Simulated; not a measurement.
Question: Name a neutral molecule of B, C, Si and H with HOMO energy (PBE0/def2-TZVPP) between -6.90 and -6.60 eV and LUMO energy (PBE/def2-TZVPP) between -3.25 and -2.95 eV (PBE0-D4/def2-TZVP geometry).

Answer: `CB1[SiH2]C[SiH2]1` (-6.64 eV, -3.19 eV). Other molecules can fit too; these were computed, each in one conformer that needn't be the lowest.

Wall-clock times of runs on this molecule (14 atoms): PBE0-D4/def2-TZVPP single point, 6.5 s; PBE0-D4/def2-TZVP relaxation, 96 s. They ran on 4 threads of Arm Neoverse V1. The hosts were shared, and the program was a development build.
